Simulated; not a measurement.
A geometry optimisation was started from the structure below. Cl2H4O2Si2, drawn as O[Si@H](Cl)[Si@H](O)Cl.

```xyz
10

Si    -1.1263    -0.5646    -0.0633
O     -2.1736     0.4820    -0.9316
Cl    -1.7292    -0.6598     1.9398
Si     0.9651     0.2109    -0.1709
Cl     1.0368     2.1253     0.6740
O      2.0069    -0.8403     0.6977
H     -1.1775    -1.9097    -0.6548
H     -2.1056     1.3516    -0.4626
H      1.3897     0.2763    -1.5772
H      2.9138    -0.4717     0.5488
```
Charge 0, spin multiplicity 1.

Method: PBE0-D3(BJ)/def2-TZVP, restricted.

After 19 energy evaluations the energy has fallen by 0.415 eV and the intended bonds are there. The end point (C1): minimum.

Final geometry:
Bonds (Å): Si1–O2 1.637, Si1–Cl3 2.056, Si1–Si4 2.341, Si1–H7 1.478, O2–H8 0.960, Si4–Cl5 2.074, Si4–O6 1.634, Si4–H9 1.486, O6–H10 0.959; angles (°): O2–Si1–Cl3 111.8, O2–Si1–Si4 108.6, O2–Si1–H7 106.0, Cl3–Si1–Si4 106.5, Cl3–Si1–H7 108.0, Si4–Si1–H7 115.9, Si1–O2–H8 116.9, Si1–Si4–Cl5 104.3, Si1–Si4–O6 109.6, Si1–Si4–H9 115.3, Cl5–Si4–O6 111.5, Cl5–Si4–H9 104.8, O6–Si4–H9 111.2, Si4–O6–H10 118.9.

Another start of this set ends 1.39 eV lower at this level (O[Si@H](Cl)O[SiH2]Cl; C1). Bonds are judged by distance (1.2 times the sum of covalent radii, 1.32 for bridging hydrogen, 1.5 where pieces are held stiffly; atoms across a flat four-ring of two O, N, S or halogen bridges, and doubly bridged s-block atoms, are not joined).
